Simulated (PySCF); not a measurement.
Screening by computed properties: pick the candidate that meets the target.

All species are isolated and taken at one optimised geometry, non-relativistic unless stated. Electronic properties by PySCF.

Dipoles, sizes and rotational constants follow the conformer. The torsions of the flexible species, by atom-mapped SMILES:
- `[CH3:1][SiH2:2][P:3]([CH3:4])[CH3:5]`: C1–Si2–P3–C4 75°
- `[OH:1][SiH2:2][CH:3]1[CH:4]=[CH:5]1`: O1–Si2–C3–C4 -150°, H–O1–Si2–C3 180°
- `[F:1][C:2]([F:3])([F:4])[c:5]1[cH:6][s:7][n:8][n:9]1`: F1–C2–C5–C6 120°

**Question.** Wanted: lowest singlet excitation below 3.6 eV (TDDFT B3LYP/def2-SVPD) and electronic spatial extent ⟨r²⟩ about the centre of nuclear charge above 1000 bohr² (B3LYP/def2-SVPD), at GFN2-xTB geometries. Which candidate meets both?
A. `C1C(C=1)[SiH2]O`
B. `Cc1cc([SiH3])cnn1`
C. `FC(F)(F)c1csnn1`
D. `C[SiH2]P(C)C`

**Answer.** B. Computed values:
```csv
species,lowest singlet excitation,electronic spatial extent ⟨r²⟩ about the centre of nuclear charge
Cc1cc([SiH3])cnn1,3.21 eV,1304 bohr²
FC(F)(F)c1csnn1,4.04 eV,1285 bohr²
C[SiH2]P(C)C,5.45 eV,881 bohr²
C1C(C=1)[SiH2]O,5.59 eV,597 bohr²
```

Timing: 4 timed runs behind this (TDDFT B3LYP/def2-SVPD; inputs of 10 to 16 atoms) took 14 s to 1.9 min of wall time each, on one thread of Arm Neoverse V2 (where recorded). Some hosts were shared, so the times are rough.
